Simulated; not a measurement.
Results of a calculation; reference values are marked as such.
Sg0.2+, 105.8 electrons, occupied as [Hg] 5f14 6p(1/2: 2, 3/2: 3.8) 6d4 7s2 (fractional occupations, a model configuration).

Code: a radial shooting solver on a logarithmic mesh with Libxc functionals. Model: Dirac Kohn-Sham, LDA (Slater exchange, Perdew-Wang correlation), spin-unpolarised, spherical densities, finite nucleus; open shells fill j = l - 1/2 first; Fermi nuclear charge, rms radius 5.97 fm (estimated from 0.836 A^(1/3) + 0.57 fm).

Energy parts (Ry):
part                        energy
total                  -81451.8411
kinetic                109811.5117
electron-nucleus      -219650.7898
Hartree                 29605.6849
exchange-correlation    -1218.2479

Orbitals (lengths in bohr, moments of r in powers of bohr; <r^-3> diverges for s and p1/2; r(max) is where P^2 peaks):
orbital  occ.  eigenvalue (Ry)      <r>    r(max)  <r^-3>  small-component weight
1s1/2       2        -12127.31  0.01089  0.006087       -                1.79e-01
2s1/2       2        -2399.807  0.04473   0.03847       -                4.35e-02
2p1/2       2        -2332.090  0.03524   0.02597       -                4.40e-02
2p3/2       4        -1746.880  0.04758   0.03694   59860                3.45e-02
3s1/2       2        -632.3371   0.1177    0.1099       -                1.52e-02
3p1/2       2        -599.8129   0.1093    0.1005       -                1.53e-02
3p3/2       4        -460.1321   0.1313    0.1219   15830                1.24e-02
3d3/2       4        -408.8721   0.1122   0.09253    2859                1.24e-02
3d5/2       6        -383.3855   0.1184   0.09793    1995                1.17e-02
4s1/2       2        -174.3498   0.2530    0.2433       -                5.83e-03
4p1/2       2        -158.7778   0.2489    0.2377       -                5.74e-03
4p3/2       4        -119.8676   0.2900    0.2776    4509                4.66e-03
4d3/2       4        -95.39134   0.2822    0.2637   788.3                4.44e-03
4d5/2       6        -88.75723   0.2935    0.2743   531.6                4.20e-03
4f5/2       6        -56.50157   0.2738    0.2260   141.7                3.85e-03
4f7/2       8        -54.59729   0.2792    0.2306   129.7                3.76e-03
5s1/2       2        -42.33887   0.5063    0.4887       -                2.13e-03
5p1/2       2        -35.61435   0.5175    0.4954       -                2.02e-03
5p3/2       4        -24.94288   0.6018    0.5726    1227                1.59e-03
5d3/2       4        -15.11448   0.6468    0.5983   188.7                1.35e-03
5d5/2       6        -13.56470   0.6741    0.6215   124.3                1.26e-03
6s1/2       2         -6.70039    1.084     1.001       -                5.55e-04
6p1/2       2         -4.51945    1.183     1.067       -                4.64e-04
6p3/2     3.8         -2.67198    1.447     1.278   195.0                3.09e-04
5f5/2       6         -2.38478   0.8537    0.6980   21.20                8.02e-04
5f7/2       8         -2.11218   0.8782    0.7127   18.87                7.64e-04
7s1/2       2         -0.60100    2.968     2.526       -                6.85e-05
6d3/2       4         -0.43646    2.215     1.678   13.49                1.30e-04
6d5/2       0         -0.33337    2.434     1.801   7.799                1.07e-04

The highest occupied level is 6d3/2 at -5.938 eV. Summed over all electrons, <r^2> = 81.60 bohr^2, which gives a Langevin (diamagnetic) susceptibility term of -64.6 x 10^-6 cm^3/mol. The density falls to 0.001 e/bohr^3 at r = 4.70 bohr. The electron density at the nucleus is 2.043e+07 e/bohr^3.

Run time: the run behind this needed 0.21 s on one thread (processor not recorded).
